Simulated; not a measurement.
Values are calculated unless marked as measured or tabulated.
Valence configurations of Rn III. Code: a radial shooting solver on a logarithmic mesh with Libxc functionals. Model: scalar-relativistic Kohn-Sham, BLYP, spin-unpolarised, spherical densities, finite nucleus; Fermi nuclear charge, rms radius 5.6915 fm. Energies are relative to [Hg] 6p4; eigenvalues in eV.

valence                    E (eV)    e(4f)    e(5d)    e(6p)    e(6s)
[Hg] 6p4                    0.000  -236.45  -65.810  -24.804  -40.353
[Xe] 4f14 5d9 6s2 6p5      42.824  -243.72  -70.970  -26.285  -42.687
[Xe] 4f14 5d10 6s1 6p5     15.684  -238.23  -67.401  -25.536  -41.358
[Xe] 4f12 5d10 6s2 6p6     465.79  -282.80  -81.036  -28.161  -45.798
[Xe] 4f14 5d8 6s2 6p6      89.312  -251.02  -76.064  -27.721  -44.949
[Xe] 4f13 5d9 6s2 6p6      270.86  -266.77  -78.552  -27.945  -45.382
[Xe] 4f14 5d10 6p6         31.637  -239.97  -68.949  -26.242        -
[Xe] 4f14 5d9 6s1 6p6      59.353  -245.45  -72.499  -26.984  -43.643
[Xe] 4f14 5d9.5 6s2 6p4.5  20.952  -240.08  -68.398  -25.551  -41.530
[Xe] 4f13 5d10 6s2 6p5     222.15  -259.34  -73.345  -26.495  -43.095

NIST lists [Hg] 6p4 as the ground configuration; this level of theory agrees among the configurations tried. The energies are those of spherical spin-averaged densities, not of single terms.

Cost: 10 timed runs behind this took 0.11 s of wall time each, on one thread (processor not recorded).
